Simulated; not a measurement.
Polarisabilities and homonuclear dispersion coefficients (atomic units). All-electron calculation, non-relativistic Kohn-Sham, LDA (Slater exchange, Perdew-Wang correlation), spin-unpolarised, spherical densities, point nucleus. Program: a radial shooting solver on a logarithmic mesh with Libxc functionals. Response by self-consistent Sternheimer equations with the Hartree and adiabatic LDA kernel. For heavy and open-shell atoms this level of theory can miss by tens of per cent. "Uncoupled" leaves out the induced potential. Quadrupole and octupole values are given only where no p, d or f shell is open. The Sternheimer factor gamma scales a distant field gradient at the nucleus by 1 - gamma.

| species | configuration | alpha1 (bohr^3) | alpha1, uncoupled | alpha2 (bohr^5) | alpha3 (bohr^7) | C6 | C8 | Sternheimer gamma | recommended alpha1 |
|---|---|---|---|---|---|---|---|---|---|
| Cl | [Ne] 3s2 3p5 | 15.84 | 23.78 | - | - | 100.9 | - | - | 14.6 +/- 0.1 |
| S+ | [Ne] 3s2 3p3 | 11.39 | 18.27 | - | - | 56.87 | - | - | - |
| Al+ | [Ne] 3s2 | 23.48 | 40.45 | 126.4 | 1085 | 117.0 | 3844 | -0.739 | - |
| Tc+ | [Kr] 4d5 5s1 | 37.51 | 62.35 | - | - | 276.2 | - | - | - |
| As2+ | [Ar] 3d10 4s2 4p1 | 10.26 | 17.04 | - | - | 45.12 | - | - | - |
| Xe | [Xe] | 28.79 | 47.85 | 237.5 | 3971 | 308.0 | 13280 | -159 | 27.32 +/- 0.2 |
| In+ | [Kr] 4d10 5s2 | 26.33 | 51.27 | 149.1 | 1544 | 181.4 | 5983 | -17.7 | - |
| Kr | [Kr] | 18.04 | 27.78 | 112.4 | 1527 | 140.8 | 4612 | -84.5 | 16.78 +/- 0.02 |
| Mo2+ | [Kr] 4d4 | 10.33 | 14.76 | - | - | 55.10 | - | - | - |

Recommended values: Schwerdtfeger and Nagle, table of static dipole polarisabilities (2023 update), measured or computed.

Beside tabulated values, note that relativity, absent from the non-relativistic runs, is large for the heavy elements, and spin-unpolarised runs miss the spin-polarisation part of the exchange energy of open shells.

Cost: 9 timed runs behind this needed 0.32 to 1.8 s of wall time each (median 0.84 s), on one thread (processor not recorded).
